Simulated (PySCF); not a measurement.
Geometry (Å), atoms numbered from 1 in this order:
```xyz
19

C     2.0906    0.8330   -1.2019
C     0.6955    0.5937   -0.7160
C     0.3095   -0.2803    0.2097
C     1.2535   -1.2036    0.9278
C    -1.1091   -0.4131    0.6345
C    -2.2417   -0.2851   -0.3507
C    -2.0370    0.7724    0.6825
H     2.8347    0.5681   -0.4559
H     2.2186    1.8840   -1.4555
H     2.2847    0.2502   -2.1044
H    -0.0506    1.2079   -1.2020
H     0.8024   -2.1889    1.0342
H     2.1928   -1.3145    0.3958
H     1.4622   -0.8233    1.9287
H    -1.2520   -1.1477    1.4181
H    -1.9899   -0.0585   -1.3752
H    -3.0860   -0.9502   -0.2478
H    -2.7399    0.8356    1.5000
H    -1.6482    1.7294    0.3705
```

[PySCF: shielding tensors at PBE0/pcSseg-1 (GIAO); GFN2-xTB structure; no solvent; non-relativistic Hamiltonian; equivalent nuclei averaged; one computed conformer]

**Question.** Predict the 2D correlation tables (HSQC, COSY, HMBC).

**Answer.** 

HSQC (one-bond C–H):
```tsv
δH	δC
4.80 (H11)	116.4 (C2)
1.98 (H12/H13/H14)	21.9 (C4)
1.77 (H8/H9/H10)	15.8 (C1)
0.87 (H15)	17.9 (C5)
0.78 (H17/H18)	14.5 (C6/C7)
0.37 (H16/H19)	14.5 (C6/C7)
```

COSY cross peaks (H two or three bonds apart, from the bond graph; peaks can be absent where the dihedral angle is near 90°):
```tsv
δH	δH
4.80 (H11)	1.77 (H8/H9/H10)
0.87 (H15)	0.78 (H17/H18)
0.87 (H15)	0.37 (H16/H19)
0.78 (H17/H18)	0.37 (H16/H19)
```

HMBC (two and three bonds, from the bond graph; two-bond peaks within aromatic rings are usually weak or absent):
```tsv
δH	δC
4.80 (H11)	147.8 (C3), 21.9 (C4), 17.9 (C5), 15.8 (C1)
1.98 (H12/H13/H14)	147.8 (C3), 116.4 (C2), 17.9 (C5)
1.77 (H8/H9/H10)	147.8 (C3), 116.4 (C2)
0.87 (H15)	147.8 (C3), 116.4 (C2), 21.9 (C4), 14.5 (C6/C7)
0.78 (H17/H18)	147.8 (C3), 17.9 (C5), 14.5 (C6/C7)
0.37 (H16/H19)	147.8 (C3), 17.9 (C5), 14.5 (C6/C7)
```

δ = σ(ref) − σ, references computed at the same level: TMS for 1H (31.72 ppm), 13C (186.93 ppm).

Short H···H contacts in this conformer between protons four or more bonds apart (candidates for NOE cross peaks, intensity ∝ r⁻⁶): H8···H13 2.16 Å, H11···H19 2.30 Å, H12···H15 2.33 Å.

Shifts are as computed. Against solution values, carbons near 30 ppm lie about +3 ppm off and those near 130 ppm about +5 ppm (rms about the fit 2.1 ppm; single classes can miss by 10 ppm). Of 1328 compounds with measured shifts, 309 miss one by over three times the rms of a fit or turn the order of signals round; such compounds aren't used in these exercises. Signals without a measured value on file couldn't be tested in this way; 1H shifts scatter by 0.2 ppm about their fit, and single ones miss by 0.5 ppm.

The PBE0/pcSseg-1 NMR shielding run behind this (19 atoms in its input) took 23 s (wall time) on one thread of Arm Neoverse V1, with a peak memory of 0.82 GiB. The host was shared with other jobs.
